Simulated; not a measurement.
Basis sets compared for Ag(pzH)Me (C4H7AgN2). Charge 0, multiplicity 1. Geometry PBE-D4/def2-SVP. The program on 4 threads of Intel Xeon on a shared host; times are rough, and most runs start from earlier orbitals.

Cartesian coordinates in Å:
```
Ag -1.395 -0.839 -0.008
N 0.446 0.307 -0.135
C 1.044 0.954 -1.150
C 2.247 1.558 -0.718
C 2.343 1.234 0.634
N 1.246 0.489 0.931
H 0.578 0.954 -2.142
H 2.952 2.150 -1.309
H 3.096 1.474 1.393
H 0.978 0.075 1.826
C -3.135 -1.934 0.150
H -3.829 -1.472 0.883
H -2.922 -2.972 0.477
H -3.649 -1.978 -0.833
```

In the def2 sets Ag takes a core potential; there is no spin–orbit coupling.

Binding counts from free atoms (Ag doublet, N quartet, C triplet, H doublet) in the same basis, without a counterpoise term.

```tsv
level	functions	energy (Eh)	HOMO (eV)	LUMO (eV)	binding per atom (eV)	wall time
PBE-D4/def2-SVP	150	-412.5872	-4.44	-1.60	4.30	1.8 s
PBE-D4/def2-TZVP	268	-412.9146	-4.56	-1.70	4.25	3.7 s
B97M-V/def2-TZVP (with forces)	268	-413.1891	-4.59	-1.51	4.07	13 s
PBE0-D4/def2-SVP	150	-412.5801	-5.35	-0.68	4.17	2.1 s
PBE0-D4/def2-TZVP	268	-412.9023	-5.44	-0.77	4.12	6 s
```

(1) Estimate the rows for PBE-D4/def2-TZVPD, B97M-V/def2-TZVPD, PBE0-D4/def2-TZVPD.

## Answers

(1) 
```
             level  functions  energy (Eh)  HOMO (eV)  LUMO (eV)  binding per atom (eV)  wall time
 PBE-D4/def2-TZVPD        325    -412.9168      -4.60      -1.76                   4.25      4.9 s
 B97M-V/def2-TZVPD        325    -413.1914      -4.63      -1.57                   4.07       16 s
PBE0-D4/def2-TZVPD        325    -412.9040      -5.47      -0.83                   4.12        7 s
```
